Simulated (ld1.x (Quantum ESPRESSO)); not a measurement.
## Configuration tests for Co (Z = 27) (ultrasoft)

* Element: Co
* Generator: ld1.x (Quantum ESPRESSO) 7.5
* Type: ultrasoft
* Functional: PBEsol
* Relativity: fully relativistic
* Frozen core: [Ne]
* Valence charge: 17
* Reference configuration: 3s2 3p6 3d7 4s1.75 4p0.25
* Partial waves: 3s (bound): rcut 1.25, rcutus 1.35 bohr; 4s (bound): rcut 1.25, rcutus 1.35 bohr; 3p (bound): rcut 1.35, rcutus 1.60 bohr; 4p (bound): rcut 1.35, rcutus 1.60 bohr; 3d (bound): rcut 1.25, rcutus 1.35 bohr; 3d channel at 2.4 Ry: rcut 1.25, rcutus 1.35 bohr
* Local potential: all-electron potential smoothed inside 1.15 bohr (lloc = -1)
* Core correction: none
* Augmentation charge: PSQ, inside the norm-conserving radii

Open shells are filled in proportion to 2j + 1 (rel_dist='average').

Energies are relative to the spin-unpolarised reference configuration 3s2 3p6 3d7 4s1.75 4p0.25; without spin polarisation the order of configurations can differ from experiment.

Its overlap operator is not positive definite in a basis up to 400 Ry (lowest eigenvalue p1/2 -290.76, p3/2 -87.06), so the file is unfit for use: the generalised eigenproblem breaks down once the basis is large enough, and its test numbers describe a broken file.

| valence configuration | charge | ΔE all-electron (eV) | error AE − PS (meV) |
| --- | --- | --- | --- |
| 3s2 3p6 3d7 4s2 4p0 | 0 | -1.069 | -1.4 |
| 3s2 3p6 3d7 4s1 4p0 | +1 | 7.977 | -0.4 |
| 3s2 3p6 3d7 4s0 4p0 | +2 | 24.674 | +1.0 |
| 3s2 3p6 3d8 4s1 4p0 | 0 | -2.283 | -23 |
| 3s2 3p6 3d7 4s1.5 4p0 | +0.5 | 2.544 | -1.2 |
| 3s2 3p6 3d6 4s2 4p0 | +1 | 14.142 | -37 |
| 3s2 3p6 3d7 4s1 4p1 | 0 | 3.314 | -6.2 |

The ghost test of this file was not conclusive.

Run time: the run behind this took 2.9 s on one thread (processor not recorded).
